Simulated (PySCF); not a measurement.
In(H)(Cl)2(NH3) (Cl2H4InN), SMILES N.[Cl][InH][Cl] (of its parts, which are bonded in the computed structure), neutral, multiplicity 1.

The structure is a stationary point at B3LYP-D3(BJ)/def2-SVP. The structure was generated by enumeration; whether it is a known compound was not checked. The def2 effective core potentials stand for the cores of In; spin–orbit coupling is left out.

The numbers are results of PBE/def2-TZVP (PySCF), not measurements.

Symmetry labels are those of the subgroup Cs that the program uses (full group Cs).

Computed valence orbital energies around the gap with their symmetry:
| orbital | symmetry | energy (eV) |
|---|---|---|
| HOMO−7 | A' | -11.15 |
| HOMO−6 | A' | -8.85 |
| HOMO−5 | A' | -8.03 |
| HOMO−4 | A" | -8.02 |
| HOMO−3 | A' | -7.10 |
| HOMO−2 | A" | -7.00 |
| HOMO−1 | A' | -6.87 |
| HOMO | A" | -6.84 |
| LUMO | A' | -1.83 |
| LUMO+1 | A' | -1.33 |
| LUMO+2 | A" | -0.27 |
| LUMO+3 | A' | 0.10 |
